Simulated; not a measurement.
The numbers below are computed, except where a source is named.
All-electron atom: Ge3+ in [Ar] 3d9 4s1 4f1 (not the ground configuration). Level of theory: scalar-relativistic Kohn-Sham, r2SCAN, spin-polarised, spherical densities, finite nucleus; open shells are filled with parallel spins first; meta-GGA in the generalised Kohn-Sham scheme; Fermi nuclear charge, rms radius 4.0742 fm (a radial shooting solver on a logarithmic mesh with Libxc functionals).

Normalised radial functions P(r) = r R(r), r in bohr:

r         3p down  3d down
0.001572   0.0011   0.0000
0.002097   0.0019   0.0000
0.002797   0.0033   0.0000
0.003731   0.0056   0.0000
0.004976   0.0095   0.0001
0.006637   0.0162   0.0001
0.008852   0.0273   0.0003
0.01181    0.0455   0.0007
0.01575    0.0751   0.0016
0.021      0.1214   0.0035
0.02801    0.1910   0.0077
0.03736    0.2898   0.0166
0.04983    0.4181   0.0346
0.06646    0.5626   0.0697
0.08864    0.6854   0.1342
0.1182     0.7168   0.2439
0.1577     0.5669   0.4125
0.2103     0.1747   0.6392
0.2805    -0.4158   0.8928
0.3741    -1.0113   1.1062
0.499     -1.3400   1.1941
0.6656    -1.2520   1.1009
0.8877    -0.8609   0.8564
1.184     -0.4269   0.5482
1.579     -0.1430   0.2763
2.106     -0.0292   0.1015
2.809     -0.0031   0.0244
3.747     -0.0001   0.0033
4.997     0.0000   0.0002
6.665     0.0000   0.0000
8.89      0.0000   0.0000
11.86     0.0000   0.0000

3p down: eigenvalue -170.38 eV, 1 radial node at r = 0.231 bohr, <r> = 0.638 bohr, 90 % of the charge inside 0.976 bohr. 3d down: eigenvalue -80.463 eV, 0 radial nodes, <r> = 0.688 bohr, 90 % of the charge inside 1.14 bohr.

Cost: the calculation behind this took 0.21 s on one thread (processor not recorded).
